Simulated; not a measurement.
Question: The table gives one normalised radial function P(r) = r R(r) (large component) of Sg6+ in [Rn] 5f14 (r in bohr). All-electron calculation, Dirac Kohn-Sham, PBE, spin-unpolarised, spherical densities, finite nucleus; Fermi nuclear charge, rms radius 5.97 fm (estimated from 0.836 A^(1/3) + 0.57 fm). Program: a radial shooting solver on a logarithmic mesh with Libxc functionals.

r,P
0.0005501,0.0008
0.0007396,0.0014
0.0009944,0.0023
0.001337,0.0039
0.001812,0.0067
0.002436,0.0112
0.003275,0.0185
0.004439,0.0304
0.005968,0.0481
0.008024,0.0739
0.01079,0.1085
0.01462,0.1510
0.01966,0.1895
0.02643,0.2048
0.03553,0.1663
0.04815,0.0448
0.06474,-0.1343
0.08704,-0.2695
0.117,-0.2047
0.1586,0.1068
0.2132,0.3730
0.2867,0.2093
0.3885,-0.3296
0.5224,-0.5382
0.7023,-0.0252
0.9443,0.7292
1.28,1.0293
1.721,0.7531
2.313,0.3241
3.11,0.0758
4.215,0.0075
5.667,0.0003

Which n and l does it have? It may be an empty orbital.

Answer: n = 6, l = 1: the number of nodes gives n - l - 1 = 4, the rise at small r points to l (this Dirac orbital starts outside the nucleus as r^gamma with gamma = sqrt((l + 1)^2 - (Z/c)^2) = 1.84; the j = 3/2 orbital of l + 1 starts with the same power, but with a smaller coefficient, and then steepens), and the extent must fit the shell. The curve is that of 6p3/2; the two j differ most near the nucleus, where j = l - 1/2 has the larger amplitude, and in heavy atoms j = l - 1/2 is also the more compact. 6p3/2: eigenvalue -101.42 eV, 4 radial nodes at r = 0.0521, 0.145, 0.325, 0.709 bohr, <r> = 1.38 bohr, 90 % of the charge inside 1.95 bohr.

The calculation behind this took 0.2 s of wall time on one thread (processor not recorded).
